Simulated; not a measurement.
CBrF3 (bromofluoroform): methods side by side

The species is CBrF3 (5 atoms), meant as a singlet with charge 0. SMILES: `FC(F)(F)Br`. The coordinates come from a PBE0-D4/def2-TZVP relaxation.

Each level gives the vertical energy of the triplet above the singlet (eV). The values are calculated.

| level | kind | program | value (eV) | CPU time (all runs) |
| --- | --- | --- | --- | --- |
| HF/def2-SVP | Hartree–Fock | unnamed code | 5.51 | 51 s |
| SVWN5/def2-SVP | LDA | unnamed code | 6.29 | 21 s |
| PBE/def2-SVP | GGA | unnamed code | 6.12 | 59 s |
| revPBE/def2-SVP | GGA | unnamed code | 6.09 | 58 s |
| B3LYP/def2-SVP | global hybrid | unnamed code | 6.09 | 2.3 min |
| HSE06/def2-SVP | range-separated hybrid | unnamed code | 6.07 | 2.4 min |
| RPA@PBE0/def2-SVP | RPA | unnamed code | 6.20 | 3.3 min |
| MP2/def2-SVP | perturbation theory | unnamed code | 6.39 | 88 s |
| BCCD(T)/def2-SVP | coupled cluster or CI | unnamed code | 6.27 | 6.3 min |
| CCSD/def2-SVP | coupled cluster or CI | unnamed code | 6.20 | 3.9 min |

All-electron rows without a relativistic Hamiltonian named are non-relativistic. Spin-orbit coupling is left out. The values span 5.51 to 6.39 eV. A triplet this far above the singlet is often a Rydberg-like or dissociative state; sets without diffuse functions put Rydberg states too high. In the correlated wave-function rows the outer d shell of Br is correlated, in sets not made for it. CPU times are rough (shared hosts, several kinds of processor and program).

Hardware used for the timed runs behind this: one thread of Arm Neoverse V2. The machines were shared, and the program was a development build.
